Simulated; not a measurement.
Reaction (formal exchange of groups at a C–F bond): `FCCl` + `[SiH3][SbH2]` → `ClC[SiH2][SbH2]` + H–F

Isolated molecules relaxed with PBE0-D4/def2-TZVP; ΔE leaves out vibrations. CCSD(T)/CBS adds triple-zeta CCSD(T) − MP2 to the extrapolated MP2 energy (def2 sets, frozen cores). This one scheme is used for every species. Functionals use def2-TZVPP. B3LYP here is the variant with VWN-RPA as its local correlation; programs differ in this. Elements past krypton have def2 core potentials. For Sb outer-core shells are correlated without core-valence functions, which leaves a few kJ/mol of doubt a bond. Each species was taken in one conformer, which may not be the lowest.

`FCCl`:

```xyz
5

F     0.078    1.013   -0.900
C     0.069   -0.073   -0.091
Cl   -0.784    0.284    1.414
H     1.095   -0.339    0.164
H    -0.458   -0.887   -0.587
```

`[SiH3][SbH2]`:

Z-matrix (Å, degrees):
```
Si
Sb 1 2.574
H 1 1.485 2 112.8
H 1 1.487 2 108.7 3 -121.0
H 1 1.487 2 108.6 3 121.0
H 2 1.708 1 90.9 3 -46.0
H 2 1.709 1 91.0 3 45.5
```

`ClC[SiH2][SbH2]`:

Cartesian coordinates in Å:
```
Cl -2.055 -1.024 -0.409
C -0.561 -0.421 -1.173
Si 0.219 0.951 -0.133
Sb 1.027 0.180 2.180
H 0.115 -1.268 -1.291
H -0.829 -0.051 -2.164
H 1.394 1.474 -0.888
H -0.770 2.049 0.023
H -0.384 -0.753 2.397
H 1.845 -1.137 1.458
```

H–F:

Z-matrix (Å, degrees):
```
F
H 1 0.920
```

Task: Is it downhill or uphill in electronic energy at CCSD(T)/CBS, and by how much? (An estimate is asked.)

Result: Computed: Downhill: ΔE = -19.4 kcal/mol.

Task: What do these levels give: PBE-D4, r2SCAN-D4, ωB97M-V, B2PLYP, PBE0, B3LYP, MP2/def2-TZVPP, SCS-MP2/def2-TZVPP, HF/def2-QZVPP, MP2/def2-QZVPP, SCS-MP2/def2-QZVPP, HF/CBS(def2)? (Estimate.)

Result: Computed: PBE-D4 -15.6, r2SCAN-D4 -14.9, ωB97M-V -16.2, B2PLYP -14.9, PBE0 -14.8, B3LYP -12.1, MP2/def2-TZVPP -20.5, SCS-MP2/def2-TZVPP -17.7, HF/def2-QZVPP -10.7, MP2/def2-QZVPP -21.7, SCS-MP2/def2-QZVPP -18.8, HF/CBS(def2) -10.7 kcal/mol.

Largest T1 diagnostic among the species: 0.014.

From PBE to PBE0 (25 % exact exchange), in def2-TZVPP and without D4, ΔE moves by −1.3 kcal/mol. In def2-TZVPP, CCSD(T) changes the Hartree–Fock value by −6.9 kcal/mol (the triples alone add −0.7 kcal/mol) and MP2 changes it by −9.9 kcal/mol.

Wall-clock times of runs on species here (2 to 10 atoms): PBE0-D4/def2-TZVPP single point (4 runs), 0.15 to 4.1 s each on 2 to 4 threads; B97M-V/def2-TZVPP single point (3 runs), 0.45 to 6.5 s each on 2 to 4 threads; wB97M-V/def2-TZVPP single point (4 runs), 0.55 to 15 s each on 2 to 4 threads; CCSD(T)/def2-QZVPP single point (3 runs), 0.75 to 20 s each on 2 to 4 threads, plus one NVIDIA H100 GPU for one of the runs; PBE0-D4/def2-TZVP relaxation (3 runs), 0.76 to 30 s each on 2 to 4 threads; MP2/def2-QZVPP single point, 28 s on 4 threads. They ran on Arm Neoverse V1 or Arm Neoverse V2 (where recorded). Some hosts and some GPUs were shared with other jobs. The program was a development build.
